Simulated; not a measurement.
`C[SiH]1[SiH2]S1` + H–F → `F[SiH]1[SiH2]S1` + CH₄  (ligand exchange at the Si–C bond)

Program: an electronic-structure code. Geometries: PBE0-D4/def2-TZVP. ΔE: electronic, gas phase. CCSD(T)/CBS is the MP2 limit (def2-TZVPP, def2-QZVPP) plus CCSD(T) − MP2 in def2-TZVPP, frozen cores. This one scheme is used for every species. DFT in def2-TZVPP.

| level | ΔE (eV) |
| --- | --- |
| PBE0-D4 | -1.24 |
| HF/def2-SVP | -1.40 |
| CCSD/def2-SVP | -1.30 |
| HF/def2-TZVPP | -1.54 |
| SCS-MP2/def2-TZVPP | -1.35 |
| CCSD(T)/def2-TZVPP | -1.30 |
| SCS-MP2/def2-QZVPP | -1.35 |
| HF/CBS(def2) | -1.56 |

**Question.** What does CCSD(T)/CBS give? (An estimate is asked.)

**Answer.** Computed: -1.30 eV. The listed levels differ from it by 0.06, -0.10, 0.00, -0.24, -0.05, 0.00, -0.05, -0.26 eV.

Largest T1 diagnostic among the species: 0.014.

The D4 term adds +0.08 eV with B3LYP and +0.04 eV with PBE0; it sums over pairs of atoms, weighted by their polarisabilities, and B3LYP, whose exchange is more repulsive, gets the larger term. In def2-TZVPP, CCSD(T) changes the Hartree–Fock value by +0.23 eV (the triples alone add +0.03 eV) and MP2 changes it by +0.26 eV.

B3LYP here is the variant with VWN-RPA as its local correlation; programs differ in this.

CCSD(T)/CBS has its own doubt, a few kJ/mol and more with outer-core shells, so smaller differences from it don't rank the levels.

Wall times of runs on species here (2 to 10 atoms): CCSD(T)/def2-SVP single point (4 runs), 0.15 to 4 s each; PBE0-D4/def2-TZVP vibrational analysis (4 runs), 1.2 s to 3.4 min each. They ran on 2 threads of Arm Neoverse V1 or Arm Neoverse V2 (where recorded). Some hosts were shared, so the times are rough. The program was a development build.
